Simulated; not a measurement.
Kinetic energies: the exact non-interacting value of the Kohn-Sham orbitals and orbital-free approximations, in hartree. Species: Zr4+ [Kr]; P [Ne] 3s2 3p3; Ra [Rn] 7s2. Calculated with a radial shooting solver on a logarithmic mesh with Libxc functionals: non-relativistic Kohn-Sham, PBE, spin-polarised, spherical densities, point nucleus. Every spin shell is full or empty, so the densities are truly spherical. Functionals are evaluated on that one density, not self-consistently.

| functional | Zr4+ | P | Ra |
|---|---|---|---|
| exact | 3535.95 | 340.654 | 23093.3 |
| Thomas-Fermi | 3335.7 | 315.55 | 22063 |
| LC94 | 3538.5 | 341.32 | 23103 |
| APBEK | 3540.9 | 341.76 | 23108 |
| revAPBEK | 3548.1 | 343.03 | 23138 |
| Perdew 92 | 3512.1 | 339.04 | 22944 |
| Thakkar | 3518.8 | 340.67 | 22911 |
| Pearson | 3500.9 | 335.23 | 22910 |
| LKT | 4277.5 | 447.59 | 26641 |
| Ernzerhof | 3523.2 | 341.20 | 22989 |

Cost: 3 timed runs behind this needed 0.2 to 0.45 s of wall time each, on one thread (processor not recorded).
